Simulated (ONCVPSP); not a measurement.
## Pseudopotential generation for K: ONCV, LDA (Perdew-Wang 92), fully relativistic.

- Element: K
- Generator: ONCVPSP 4.0.1
- Type: optimised norm-conserving Vanderbilt (ONCV)
- Functional: LDA (Perdew-Wang 92)
- Relativity: fully relativistic
- Frozen core: [Ne]
- Valence charge: 9
- Reference configuration: 3s2 3p6 (charge +1)
- Partial waves: 3s: rc 2.00 bohr, ncon 4, nbas 8, qcut 5 1/bohr, 2 projectors, debl 0.4 Ha; 3p: rc 1.40 bohr, ncon 4, nbas 7, qcut 6.2 1/bohr, 2 projectors, debl 1.5 Ha; d scattering state at 0.37 Ha: rc 1.40 bohr, ncon 4, nbas 7, qcut 8 1/bohr, local
- Local potential: the d channel
- Core correction: Teter function, fcfact 3.25, rcfact 1.1

Open shells are filled in proportion to 2j + 1.

In the s channel the program set the typed energies aside and used -1.520, 0.250 Ha. In the d channel the program set the typed energies aside and used 0.050 Ha (j = l + 1/2; the other j can differ).

All-electron outer shells of the reference configuration (LDA (PZ), scalar-relativistic, ld1.x):

```csv
shell,level (eV),outermost node (bohr),outermost maximum (bohr)
3p,-24.97,0.45,1.15
```

Problem. Does the generator finish with these settings?

Solution. Yes, a potential is produced and its reference levels are reproduced.

Problem. Estimate the cutoffs (Ha) at which the residual kinetic energy of the hardest occupied pseudo-wave falls to 1 and 0.1 mHa per electron.

Solution. 12 Ha and 30 Ha.

Problem. What does a ghost test show?

Solution. Ghosts flagged at negative energy: p3/2 at -228.3 eV, p1/2 at -156.2 eV; GHOST(+) flagged for s at 109.8 eV. A true bound ghost makes a file unfit for plane-wave use.

Problem. Which valence shell sets the plane-wave cutoff?

Solution. 3p: 12 Ha for 1 mHa per electron, against 8 Ha for 3s.

Problem. Tests: 3s2 3p6 4s1; 3s2 3p6 4s0.5; 3s2 3p6 4p1; 3s2 3p5 4s1. Which has the largest error in its energy relative to the reference configuration, and how large is it?

Solution. 3s2 3p5 4s1, with +20 meV (all-electron minus pseudo) on +20.56 eV.

Run time: the ONCVPSP run behind this took 4.1 s (wall time) on one thread (processor not recorded).
